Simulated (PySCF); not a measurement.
# (Me)2Ti(OSiH2)2O

Geometry (Å), atoms numbered from 1 in this order:
```xyz
18

Ti   -0.2206    0.5544   -0.0330
C    -0.6248    1.6215   -1.7545
C    -0.7181    1.7638    1.5654
O     1.5245    0.2755    0.0245
Si    2.1185   -1.2151    0.1315
O     0.9061   -2.2937    0.3209
Si   -0.7095   -2.3397    0.0818
O    -1.2993   -0.8464   -0.0120
H    -1.7079    1.6990   -1.9363
H    -0.2199    2.6432   -1.7163
H    -0.1745    1.1152   -2.6239
H     0.0873    2.4821    1.7875
H    -0.8739    1.1454    2.4652
H    -1.6389    2.3395    1.3927
H     2.7895   -1.5576   -1.1304
H     2.9099   -1.3545    1.3573
H    -1.2237   -3.0083    1.2804
H    -0.9247   -3.0243   -1.2007
```

Level of theory: PySCF, GIAO KT3/def2-SVP (def2-TZVP on Ti) magnetisability, rotational g tensor and spin-rotation constants, non-relativistic, gas phase. Geometry: GFN2-xTB.

(1) Give the nuclear spin-rotation constants along the inertial axes (H = +C I·J) beside the isotropic shieldings.

Results:

(1) Rotational constants 1.5666, 0.9780, 0.7854 GHz. A star marks the isotopologue with that one atom substituted, in its own axes.
| atom | isotope | Caa (kHz) | Cbb (kHz) | Ccc (kHz) | mean (kHz) | σ (ppm) |
| --- | --- | --- | --- | --- | --- | --- |
| H9 | 1H | -0.114 | -0.005 | -0.081 | -0.067 | 29.7 |
| H10 | 1H | -0.016 | -0.067 | -0.087 | -0.057 | 30.1 |
| H11 | 1H | -0.135 | -0.147 | 0.029 | -0.084 | 30.6 |
| H12 | 1H | -0.147 | 0.006 | -0.073 | -0.071 | 29.6 |
| H13 | 1H | -0.135 | -0.134 | 0.021 | -0.083 | 30.5 |
| H14 | 1H | 0.014 | -0.091 | -0.085 | -0.054 | 30.3 |
| H15 | 1H | -0.101 | -0.068 | 0.012 | -0.052 | 26.6 |
| H16 | 1H | -0.098 | -0.051 | -0.004 | -0.051 | 26.7 |
| H17 | 1H | -0.097 | -0.052 | -0.005 | -0.051 | 26.7 |
| H18 | 1H | -0.102 | -0.068 | 0.012 | -0.053 | 26.6 |
| C2 | 13C* | 0.259 | 0.218 | 0.116 | 0.197 | 144.6 |
| O4 | 17O* | -0.711 | -0.209 | -0.357 | -0.426 | -58.5 |
| Si5 | 29Si* | -0.789 | -0.506 | -0.395 | -0.563 | 451.7 |
| O6 | 17O* | -0.067 | -0.173 | -0.165 | -0.135 | 222.1 |

For the geometry as given, no vibrational averaging.

Run time: the PySCF run behind this (18 atoms in its input) took 1.7 min of wall time on one thread of Arm Neoverse N1, with a peak memory of 1.2 GiB. The host was shared with other jobs, which can slow a run.
